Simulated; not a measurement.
Mg+, configuration [Ne] 3s1. Method: Dirac Kohn-Sham, BLYP, spin-unpolarised, spherical densities, point nucleus; computed with a radial shooting solver on a logarithmic mesh with Libxc functionals.

Normalised radial functions P(r) = r R(r) (large component), r in bohr:

```
   r/bohr * 3s1/2 (the largest magnitude, 0.633, reaches the edge; | marks zero)
 0.004741                             |*
 0.006075                             |*
 0.007848                             | *
  0.01006                             | *
  0.01299                             |  *
  0.01678                             |  *
   0.0215                             |   *
  0.02778                             |   *
   0.0356                             |    *
  0.04598                             |     *
  0.05892                             |     *
  0.07612                             |     *
  0.09754                             |    *
    0.126                             |   *
   0.1628                             |*
   0.2086                          *  |
   0.2694                      *      |
   0.3452                   *         |
    0.446                 *           |
   0.5715                  *          |
   0.7382                       *     |
    0.946                             | *
    1.222                             |           *
    1.579                             |                    *
    2.023                             |                          *
    2.613                             |                          *
    3.348                             |                     *
    4.325                             |             *
    5.543                             |      *
     7.16                             | *
    9.175                             *
    11.85                             *
```

3s1/2: eigenvalue -11.407 eV, 2 radial nodes at r = 0.176, 0.895 bohr, <r> = 2.77 bohr, 90 % of the charge inside 4.21 bohr.

Timing: the calculation behind this took 0.09 s of wall time on one thread (processor not recorded).
